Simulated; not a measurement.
C2H4FNSi (`FC1=C([SiH3])N1`). The species carries charge 0 and has multiplicity 1.

| atom | x (Å) | y (Å) | z (Å) |
| --- | --- | --- | --- |
| F1 | -1.885 | -2.048 | 0.398 |
| C2 | -1.168 | -1.087 | -0.094 |
| C3 | -0.182 | -0.286 | 0.048 |
| Si4 | 1.070 | 0.910 | 0.613 |
| N5 | -1.256 | -0.331 | -1.246 |
| H6 | 1.478 | 0.518 | 1.985 |
| H7 | 2.244 | 0.871 | -0.294 |
| H8 | 0.498 | 2.279 | 0.609 |
| H9 | -0.800 | -0.827 | -2.018 |

(1) Give the diagnostics of a CCSD(T)/def2-TZVPP run (frozen core). (Best estimate.)

Results:

(1) The program gave: T1 = 0.0143, largest single amplitude 0.014, largest double 0.028, (T) share of the correlation energy 4.3 %, 10 CCSD cycles. The RHF solution is stable towards an unrestricted one. T1 lies under the customary mark of 0.02 for closed shells.
